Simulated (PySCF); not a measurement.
# Circular dichroism: `[SiH3]C[Si]1(Cl)P[SiH2]P1`, CH9ClP2Si3

Cartesian coordinates in Å; atom numbers follow the order of the lines, from 1:
```xyz
16

Si   -2.7891    0.0666   -0.1751
C    -1.2094   -0.9861    0.0048
Si    0.1511   -0.1777    1.0570
Cl   -0.4888    0.0937    2.9624
P     2.1542   -1.2762    1.0648
Si    2.8607    0.6286    0.0580
P     0.8890    1.7475    0.0738
H    -3.7053   -0.6722   -1.0471
H    -2.4392    1.3514   -0.7766
H    -3.3925    0.2493    1.1429
H    -1.4605   -1.9503    0.4440
H    -0.8068   -1.1903   -0.9868
H     1.8989   -1.9559   -0.1115
H     3.2934    0.4219   -1.3235
H     3.9012    1.2552    0.8704
H     1.1354    2.4035    1.2661
```

Computed, not measured: TDDFT B3LYP/def2-SVPD circular dichroism and optical rotation, one conformer, gas phase (PySCF 2.14.0). Geometry: GFN2-xTB.

States above about 6.5 eV lie in this functional's continuum (it starts at minus the energy of the highest occupied orbital, well below the true ionisation energy for most functionals) and depend on the basis. No stereocentre is labelled: unless the shape is locked (an allene, a helicene, a hindered biaryl), the mirror image is equally populated and a measured rotation or CD is zero. Singlets 14 and 15 lie within 0.01 eV of each other, so their separate moments and overlaps can depend on how they mix.

Q: List the lowest 16 singlet excitations with oscillator and rotatory strengths.

A: Rotatory strengths R in 10⁻⁴⁰ esu² cm², velocity form and length form (origin at the centre of mass); f in length form.
| state | E (eV) | λ (nm) | f | R (velocity) | R (length) | main |
| --- | --- | --- | --- | --- | --- | --- |
| 1 | 4.50 | 276 | 0.003 | -22.0 | -21.8 | HOMO→LUMO 0.93 |
| 2 | 4.59 | 270 | 0.0009 | -12.2 | -12.5 | HOMO→LUMO+1 0.94 |
| 3 | 5.03 | 246 | 0.003 | +7.8 | +7.4 | HOMO→LUMO+2 0.98 |
| 4 | 5.32 | 233 | 0.005 | +4.4 | +4.8 | HOMO→LUMO+3 0.96 |
| 5 | 5.72 | 217 | 0.029 | +13.9 | +13.5 | HOMO→LUMO+4 0.93 |
| 6 | 5.76 | 215 | 0.009 | +72.2 | +71.0 | HOMO−1→LUMO 0.94 |
| 7 | 6.13 | 202 | 0.006 | +0.2 | 0.0 | HOMO−1→LUMO+1 0.80 |
| 8 | 6.14 | 202 | 0.011 | -11.1 | -11.3 | HOMO−2→LUMO 0.56, HOMO−2→LUMO+1 0.26 |
| 9 | 6.19 | 200 | 0.014 | -15.6 | -15.5 | HOMO−3→LUMO 0.77 |
| 10 | 6.29 | 197 | 0.006 | +9.7 | +10.1 | HOMO−1→LUMO+2 0.34, HOMO−2→LUMO+1 0.31 |
| 11 | 6.34 | 196 | 0.0009 | -9.3 | -9.6 | HOMO→LUMO+5 0.59, HOMO−1→LUMO+2 0.16 |
| 12 | 6.41 | 193 | 0.012 | +8.3 | +6.5 | HOMO−1→LUMO+2 0.28, HOMO−2→LUMO+1 0.27 |
| 13 | 6.46 | 192 | 0.007 | -9.3 | -8.8 | HOMO→LUMO+6 0.39, HOMO−3→LUMO+1 0.33 |
| 14 | 6.56 | 189 | 0.013 | +41.2 | +38.1 | HOMO→LUMO+6 0.31, HOMO−3→LUMO+1 0.27 |
| 15 | 6.56 | 189 | 0.015 | +1.8 | +3.2 | HOMO−1→LUMO+3 0.76 |
| 16 | 6.70 | 185 | 0.004 | +20.2 | +16.8 | HOMO→LUMO+7 0.64, HOMO−2→LUMO+2 0.15 |

Among the states computed, the strongest CD band (largest |R|) is state 6. The largest dissymmetry factor in size, g = 4R/(D+G), with D and G the electric and magnetic dipole strengths, is -0.1 for state 11 (velocity form, f = 0.0009), among bands with |R| over 0.5. The mirror image has the same energies and oscillator strengths and all R with the opposite sign.

Run time: the PySCF run behind this (16 atoms in its input) took 2.9 min on one thread of Arm Neoverse V1, with a peak memory of 1.1 GiB. The host was shared with other jobs.
